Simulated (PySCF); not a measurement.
Someone meant to run SVWN5/STO-3G in PySCF on C$_{4}$H$_{12}$Ge, charge -1, doublet, at the geometry of the source list (a state made from the parent by changing its charge; the spin is typed, not shown lowest) (in this run its highest filled SCF level lies above zero, so its values depend strongly on the basis, on diffuse functions most of all).

Here is a job for PySCF.
```python
from pyscf import gto, scf, dft

mol = gto.Mole()
mol.atom = '''
    Ge    1.857200    0.923200   -0.020100
    C     0.555500   -0.113300    1.045800
    C    -0.777900   -0.439000    0.373200
    C    -0.599600   -1.506800   -0.700600
    C    -1.403400    0.815200   -0.224700
    H     3.172100    0.948200    0.693700
    H     2.126000    0.368600   -1.384400
    H     1.447800    2.349300   -0.201800
    H     0.366600    0.460600    1.957000
    H     1.036100   -1.042300    1.361000
    H    -1.456300   -0.835600    1.140900
    H     0.122000   -1.172000   -1.443600
    H    -1.544100   -1.706300   -1.201100
    H    -0.239000   -2.436500   -0.263900
    H    -0.827800    1.135400   -1.094300
    H    -1.407900    1.623900    0.503500
    H    -2.427300    0.627400   -0.540600
'''
mol.basis = 'sto-3g'
mol.charge = -1
mol.spin = 1
mol.verbose = 4
mol.build()

mf = dft.UKS(mol)
mf.xc = 'lda,vwn'
mf.grids.level = 0
mf.kernel()
```

It wrote (shortened):

```
PySCF version 2.14.0

[INPUT] verbose = 4
[INPUT] num. atoms = 17
[INPUT] num. electrons = 69
[INPUT] charge = -1
[INPUT] spin (= nelec alpha-beta = 2S) = 1
[INPUT] symmetry False subgroup None
[INPUT] Mole.unit = angstrom
[INPUT] Symbol           X                Y                Z      unit          X                Y                Z       unit  Magmom
[...]
nuclear repulsion = 367.058359657836
number of shells = 32
number of NR pGTOs = 150
number of NR cGTOs = 50
basis = sto-3g
ecp = {}

******** <class 'pyscf.dft.uks.UKS'> ********
method = UKS
initial guess = minao
damping factor = 0
level_shift factor = 0
DIIS = <class 'pyscf.scf.diis.CDIIS'>
diis_start_cycle = 1
diis_space = 8
diis_damp = 0
SCF conv_tol = 1e-09
SCF conv_tol_grad = None
SCF max_cycles = 50
direct_scf = True
direct_scf_tol = 1e-13
number electrons alpha = 35  beta = 34
XC library pyscf.dft.libxc version 7.1.2
    S. Lehtola, C. Steigemann, M. J. T. Oliveira, and M. A. L. Marques,  SoftwareX 7, 1–5 (2018)
XC functionals = lda,vwn
    P. A. M. Dirac,  Math. Proc. Cambridge Philos. Soc. 26, 376 (1930)
    F. Bloch,  Z. Phys. 57, 545 (1929)
    S. H. Vosko, L. Wilk, and M. Nusair,  Can. J. Phys. 58, 1200 (1980)
radial grids:
    Treutler-Ahlrichs [JCP 102, 346 (1995); DOI:10.1063/1.469408] (M4) radial grids

becke partition: Becke, JCP 88, 2547 (1988); DOI:10.1063/1.454033
pruning grids: <function nwchem_prune>
grids dens level: 0
symmetrized grids: False
atomic radii adjust function: <function treutler_atomic_radii_adjust>
small_rho_cutoff = 0
Set gradient conv threshold to 3.16228e-05
tot grids = 14232
init E= -2203.71235629141

cycle= 1 E= -2205.31093937966  delta_E= -1.6  |g|= 0.609  |ddm|= 3.92
cycle= 2 E= -2186.19565277376  delta_E= 19.1  |g|= 7.11  |ddm|= 7.42
cycle= 3 E= -2205.07253336169  delta_E= -18.9  |g|= 0.778  |ddm|= 6.77
cycle= 4 E= -2205.53784447271  delta_E= -0.465  |g|= 0.245  |ddm|= 4.25
cycle= 5 E= -2205.59249417769  delta_E= -0.0546  |g|= 0.12  |ddm|= 1.89
cycle= 6 E= -2205.60216071787  delta_E= -0.00967  |g|= 0.038  |ddm|= 0.605
cycle= 7 E= -2205.60329810358  delta_E= -0.00114  |g|= 0.0153  |ddm|= 0.321
cycle= 8 E= -2205.6034607521  delta_E= -0.000163  |g|= 0.00721  |ddm|= 0.197
cycle= 9 E= -2205.60352202304  delta_E= -6.13e-05  |g|= 0.00145  |ddm|= 0.0923
cycle= 10 E= -2205.60352461043  delta_E= -2.59e-06  |g|= 0.000602  |ddm|= 0.0208
cycle= 11 E= -2205.60352504942  delta_E= -4.39e-07  |g|= 0.000117  |ddm|= 0.00659
cycle= 12 E= -2205.60352506356  delta_E= -1.41e-08  |g|= 5.4e-05  |ddm|= 0.00144
cycle= 13 E= -2205.60352506707  delta_E= -3.51e-09  |g|= 2.11e-05  |ddm|= 0.000678
cycle= 14 E= -2205.60352506755  delta_E= -4.8e-10  |g|= 9.95e-06  |ddm|= 0.000222
Extra cycle  E= -2205.60352506716  delta_E= 3.88e-10  |g|= 2.32e-05  |ddm|= 0.000178
converged SCF energy = -2205.60352506716  <S^2> = 0.75106545  2S+1 = 2.0010652
```

Q: Diagnose this run.

A: grids.level = 0 is too coarse. The run ends without an error, but with the wrong result: -2205.60353 Eh against -2205.56688 Eh for the correct input (-23.00 kcal/mol). Signs: electrons on the grid 68.994 in place of 69.000. Mend: leave the default.
```diff
 mf.xc = 'lda,vwn'
-mf.grids.level = 0
 mf.kernel()
```
